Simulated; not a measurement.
Results of a calculation; reference values are marked as such.
Ge2+, 30 electrons, occupied as [Ne] 3s2 3p5.75 3d10 4s2 4f0.25 (fractional occupations, a model configuration). Level of theory: Dirac Kohn-Sham, BLYP, spin-unpolarised, spherical densities, point nucleus; open shells fill j = l - 1/2 first (a radial shooting solver on a logarithmic mesh with Libxc functionals).

Normalised radial functions P(r) = r R(r) (large component), r in bohr:

```
   r/bohr * 3p3/2 (the largest magnitude, 1.34, reaches the edge; | marks zero)
 0.006129                             *
 0.007135                             *
 0.008306                             *
  0.00967                             |*
  0.01126                             |*
  0.01311                             |*
  0.01526                             |*
  0.01762                             | *
  0.02051                             | *
  0.02388                             |  *
   0.0278                             |   *
  0.03236                             |    *
  0.03768                             |     *
  0.04386                             |      *
  0.05106                             |        *
  0.05944                             |         *
   0.0692                             |           *
  0.08056                             |            *
  0.09304                             |             *
   0.1083                             |             *
   0.1261                             |             *
   0.1468                             |            *
   0.1709                             |         *
   0.1989                             |     *
   0.2316                             *
   0.2696                       *     |
   0.3139                *            |
   0.3654          *                  |
    0.422     *                       |
   0.4913  *                          |
   0.5719  *                          |
   0.6658    *                        |
   0.7751       *                     |
   0.9024            *                |
    1.051                 *           |
    1.223                     *       |
    1.424                        *    |
    1.657                          *  |
     1.93                            *|
    2.228                            *|
    2.594                             *
     3.02                             *
    3.516                             *
    4.093                             *
    4.765                             *
    5.547                             *
    6.458                             *
    7.518                             *
    8.752                             *
    10.11                             *
    11.77                             *
     13.7                             *
    15.95                             *
    18.56                             *
    21.61                             *
```

3p3/2: eigenvalue -138.82 eV, 1 radial node at r = 0.232 bohr, <r> = 0.648 bohr, 90 % of the charge inside 0.997 bohr.

Timing: the run behind this took 0.1 s of wall time on one thread (processor not recorded).
